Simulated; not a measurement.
`F[C]1([GeH3])O[SiH2]1` → `FC1O[SiH2]1` + `[GeH2]` at 298.15 K and 1 bar (germylene formation by 1,1-elimination).

Computed with an electronic-structure code on PBE0-D4/def2-TZVP structures; ΔE is electronic, products minus reactants. CBS: MP2 limit from def2 TZ/QZ plus the TZ coupled-cluster correction, frozen cores. For Ge outer-core shells are correlated without core-valence functions, which leaves a few kJ/mol of doubt a bond. Scalar relativity is left out up to krypton.

```
                species  CCSD(T)/CBS energy (Eh)  H − E (kJ/mol)  S (J/(mol·K))
`F[C]1([GeH3])O[SiH2]1`              -2581.16892           158.3          352.6
          `FC1O[SiH2]1`               -503.86425           118.2          284.4
               `[GeH2]`              -2077.24753            38.7          220.4
```

H − E and S are ideal-gas, rigid-rotor, harmonic terms from PBE0-D4/def2-TZVP, for one conformer and one mirror image of each species. 1 Eh = 2625.50 kJ/mol, R = 8.31446 J/(mol·K).

By hand: ΔE, ΔH, ΔS and ΔG.

ΔE = (-503.86425) + (-2077.24753) − (-2581.16892) = 0.05714 Eh = 150.0 kJ/mol. Δ(H − E) = 118.2 + 38.7 − 158.3 = -1.4, so ΔH = 148.6 kJ/mol. ΔS = 284.4 + 220.4 − 352.6 = 152.2 J/(mol·K). ΔG = 148.6 − 298.15 × (152.2)/1000 = 103.2 kJ/mol.

By hand: the equilibrium constant, and the temperature at which ΔG would vanish if ΔH and ΔS stayed fixed.

log₁₀ K = −ΔG/(RT ln 10) = -18.1. ΔG = 0 at ΔH/ΔS = 976 K.

The number of gas molecules changes by +1, which sets the sign of ΔS. A doubt of 5 kJ/mol in ΔE shifts log₁₀ K by 0.9 here. Other conformers and mirror images would add mixing entropy, several J/(mol·K) or more a flexible species. These are equilibria of isolated gas molecules and say nothing of rates. Largest T1 diagnostic: 0.015 (customary marks: 0.02 for closed shells, 0.045 for open ones).

Wall times of runs on species here (3 to 10 atoms): PBE0-D4/def2-TZVP relaxation (3 runs), 2.7 to 37 s each; PBE0-D4/def2-TZVP vibrational analysis (3 runs), 3 s to 3.4 min each. They ran on 2 to 4 threads of Arm Neoverse V1 (where recorded). Some hosts were shared, and the program was a development build.
